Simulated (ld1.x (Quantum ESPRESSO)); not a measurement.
# An all-electron radial function and its pseudo partner (Es)

Columns: radius, all-electron u(r) and pseudo u(r) of the 6p shell (level -39.37 eV) of einsteinium in the configuration [Xe] 4f14 5d10 5f11 6s2 6p6 6d0 7s0 7p0; LDA (PZ), scalar-relativistic, TM semilocal scheme, ld1.x (Quantum ESPRESSO) 7.5.

```json
{"r (bohr)": "0.185", "all-electron": "0.1908", "pseudo": "0.0183"}
{"r (bohr)": "0.370", "all-electron": "-0.0989", "pseudo": "0.0765"}
{"r (bohr)": "0.555", "all-electron": "-0.4770", "pseudo": "0.1840"}
{"r (bohr)": "0.740", "all-electron": "-0.0977", "pseudo": "0.3498"}
{"r (bohr)": "0.925", "all-electron": "0.4098", "pseudo": "0.5631"}
{"r (bohr)": "1.110", "all-electron": "0.7506", "pseudo": "0.7714"}
{"r (bohr)": "1.295", "all-electron": "0.9026", "pseudo": "0.9010"}
{"r (bohr)": "1.480", "all-electron": "0.9216", "pseudo": "0.9214"}
{"r (bohr)": "1.665", "all-electron": "0.8635", "pseudo": "0.8635"}
{"r (bohr)": "1.850", "all-electron": "0.7684", "pseudo": "0.7684"}
{"r (bohr)": "2.035", "all-electron": "0.6610", "pseudo": "0.6610"}
{"r (bohr)": "2.220", "all-electron": "0.5552", "pseudo": "0.5552"}
{"r (bohr)": "2.405", "all-electron": "0.4581", "pseudo": "0.4581"}
{"r (bohr)": "2.590", "all-electron": "0.3729", "pseudo": "0.3729"}
{"r (bohr)": "2.775", "all-electron": "0.3002", "pseudo": "0.3002"}
{"r (bohr)": "2.960", "all-electron": "0.2396", "pseudo": "0.2396"}
{"r (bohr)": "3.145", "all-electron": "0.1897", "pseudo": "0.1897"}
{"r (bohr)": "3.330", "all-electron": "0.1493", "pseudo": "0.1493"}
{"r (bohr)": "3.515", "all-electron": "0.1168", "pseudo": "0.1168"}
{"r (bohr)": "3.700", "all-electron": "0.0910", "pseudo": "0.0910"}
{"r (bohr)": "3.885", "all-electron": "0.0706", "pseudo": "0.0706"}
{"r (bohr)": "4.070", "all-electron": "0.0546", "pseudo": "0.0546"}
{"r (bohr)": "4.255", "all-electron": "0.0421", "pseudo": "0.0421"}
{"r (bohr)": "4.440", "all-electron": "0.0323", "pseudo": "0.0323"}
{"r (bohr)": "4.625", "all-electron": "0.0248", "pseudo": "0.0248"}
{"r (bohr)": "4.810", "all-electron": "0.0189", "pseudo": "0.0189"}
```

How many radial nodes do the two functions have?

The all-electron 6p function has n − l − 1 = 4 (the table is too coarse to show those close to the nucleus); the pseudo-wave has 0, since the states of the same l below it are removed with the core.

At about which radius was the pseudo-wave matched?

1.65 bohr, where the columns begin to agree (steps of 0.18 bohr).

Is the pseudo-wave norm-conserving?

Yes: the TM semilocal scheme keeps the norm inside the radius equal to the all-electron one, which fixes the energy derivative of the logarithmic derivative at the level.

Time and hardware: the run behind this needed 4.2 s on one thread (processor not recorded).
